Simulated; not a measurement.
Co tetraethynylporphyrin (C₂₈H₁₂CoN₄) was relaxed with PBE-D4 (def2-SVP) in these states: neutral doublet, neutral quartet. The geometries follow in no particular order.

Single mean-field runs in def2-SVP are fitted with def2-universal-jkfit.

A:

```
atom    x (Å)    y (Å)    z (Å)
  C1   2.7169   2.1273  -5.0589
  C2   2.1724   1.7000  -4.0459
  C3   1.5387   1.2041  -2.8667
  C4   0.8484   2.1358  -2.0485
  C5   0.7508   3.5466  -2.3405
  C6   0.0116   4.1062  -1.3264
  C7  -0.3334   3.0306  -0.4268
  N8   0.1830   1.8357  -0.8795
  C9  -1.0989   3.2027   0.7557
 C10  -1.5524   4.5204   1.0656
 C11  -1.9423   5.6532   1.3304
 C12  -1.4459   2.1585   1.6520
 C13  -2.2242   2.3532   2.8526
 C14  -2.3459   1.1193   3.4448
 C15  -1.6406   0.1855   2.5988
 N16  -1.0968   0.8328   1.5104
 C17  -1.5355  -1.2038   2.8690
 C18  -2.1671  -1.6990   4.0496
 C19  -2.7102  -2.1246   5.0642
 C20  -0.8478  -2.1360   2.0491
 C21  -0.7529  -3.5473   2.3395
 C22  -0.0162  -4.1074   1.3238
 C23   0.3299  -3.0316   0.4249
 N24  -0.1837  -1.8362   0.8793
 C25   1.0957  -3.2036  -0.7575
 C26   1.5470  -4.5217  -1.0690
 C27   1.9360  -5.6541  -1.3369
 C28   1.4454  -2.1589  -1.6520
 C29   2.2260  -2.3531  -2.8512
 C30   2.3502  -1.1187  -3.4419
 C31   1.6439  -0.1851  -2.5964
 N32   1.0976  -0.8329  -1.5096
 H33   3.1964   2.5037  -5.9516
 H34   1.1962   4.0352  -3.2136
 H35  -0.2808   5.1526  -1.1889
 H36  -2.2854   6.6513   1.5638
 H37  -2.6221   3.3165   3.1887
 H38  -2.8640   0.8526   4.3720
 H39  -3.1885  -2.4995   5.9580
 H40  -1.1972  -4.0357   3.2132
 H41   0.2729  -5.1544   1.1843
 H42   2.2787  -6.6517  -1.5728
 H43   2.6230  -3.3166  -3.1880
 H44   2.8711  -0.8515  -4.3674
Co45   0.0000  -0.0001   0.0002
```

B:

```xyz
45

C     1.290   -5.464   -2.398
C     1.031   -4.368   -1.913
C     0.729   -3.090   -1.352
C     0.235   -2.082   -2.196
C     0.020   -2.285   -3.606
C    -0.461   -1.104   -4.099
C    -0.532   -0.196   -2.982
N    -0.103   -0.796   -1.810
C    -0.985    1.129   -3.109
C    -1.395    1.593   -4.395
C    -1.749    1.988   -5.501
C    -1.048    2.012   -2.018
C    -1.509    3.371   -2.144
C    -1.435    3.922   -0.894
C    -0.931    2.890   -0.023
N    -0.692    1.713   -0.713
C    -0.724    3.093    1.352
C    -1.025    4.371    1.911
C    -1.283    5.470    2.390
C    -0.235    2.083    2.198
C    -0.023    2.285    3.608
C     0.454    1.102    4.102
C     0.527    0.195    2.985
N     0.103    0.797    1.812
C     0.980   -1.129    3.111
C     1.389   -1.596    4.397
C     1.742   -1.998    5.500
C     1.049   -2.011    2.019
C     1.511   -3.369    2.144
C     1.441   -3.919    0.894
C     0.936   -2.888    0.023
N     0.694   -1.712    0.714
H     1.518   -6.430   -2.825
H     0.219   -3.225   -4.131
H    -0.750   -0.845   -5.122
H    -2.059    2.337   -6.476
H    -1.843    3.824   -3.083
H    -1.692    4.934   -0.565
H    -1.512    6.438    2.814
H    -0.221    3.226    4.133
H     0.738    0.842    5.126
H     2.053   -2.353    6.473
H     1.844   -3.823    3.084
H     1.702   -4.930    0.565
Co    0.000    0.001    0.001
```

Task: Judge from the bond lengths which geometry belongs to which state (an estimate).

Result: A is the neutral quartet (N8–Co45 2.044 Å, N32–Co45 2.044 Å, N16–Co45 2.044 Å); B is the neutral doublet (N8–Co45 1.981 Å, N32–Co45 1.981 Å, N16–Co45 1.981 Å).

Timing: of two timed runs behind this (PBE-D4/def2-SVP relaxation; inputs of 45 atoms), the shorter took 36 s of wall time and the longer 68 s, on one NVIDIA H100 GPU, with 2 threads of AMD EPYC 7R13. Launch command: `dft run in.yaml --threads 2 --pin off --events-out ev --progress --plain --max-ram 32768MiB --backend cuda --devices 0, --max-vram 18GiB`. The hosts and some GPUs were shared with other jobs. The program was a development build.
